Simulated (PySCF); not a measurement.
## Dipole response of Rn⁺ (radon, charge +1)

[Xe] 4f14 5d10 6s2 6p5, 2P determinant. Calculation: PySCF 2.14, in def2-QZVPPD with the def2 core potential (60 electrons); scalar relativity through the core potential. Coupled (time-dependent) response in atomic units; α is the mean over directions.

| method | mean α (bohr³) | α xx, yy, zz | C₆ (like pair) | S(−4) |
| --- | --- | --- | --- | --- |
| r2SCAN0 | 21.82 | 20.48, 22.49, 22.49 | 226.8 | 69.16 |

S(−4) is the Cauchy moment in α(ω) = α(0) + S(−4) ω² + …

Spin-orbit coupling is absent.

α(iu) at r2SCAN0:

```json
{"u (hartree)": "0", "α(iu) (bohr³)": "21.82"}
{"u (hartree)": "0.0500", "α(iu) (bohr³)": "21.65"}
{"u (hartree)": "0.100", "α(iu) (bohr³)": "21.15"}
{"u (hartree)": "0.200", "α(iu) (bohr³)": "19.42"}
{"u (hartree)": "0.300", "α(iu) (bohr³)": "17.18"}
{"u (hartree)": "0.500", "α(iu) (bohr³)": "12.84"}
{"u (hartree)": "0.750", "α(iu) (bohr³)": "8.950"}
{"u (hartree)": "1.00", "α(iu) (bohr³)": "6.534"}
{"u (hartree)": "1.50", "α(iu) (bohr³)": "3.990"}
{"u (hartree)": "2.00", "α(iu) (bohr³)": "2.759"}
{"u (hartree)": "3.00", "α(iu) (bohr³)": "1.597"}
{"u (hartree)": "5.00", "α(iu) (bohr³)": "0.7452"}
```

For an ion, C₆ is the dispersion term alone; charge-induced terms of lower order in 1/R come first.

The components differ because the open shell of this determinant is not spherical; for a pure term their mean is the scalar polarisability.

Energies and moments cover only the electrons outside the core potential. Spin-orbit coupling, absent here, splits the open shell strongly.
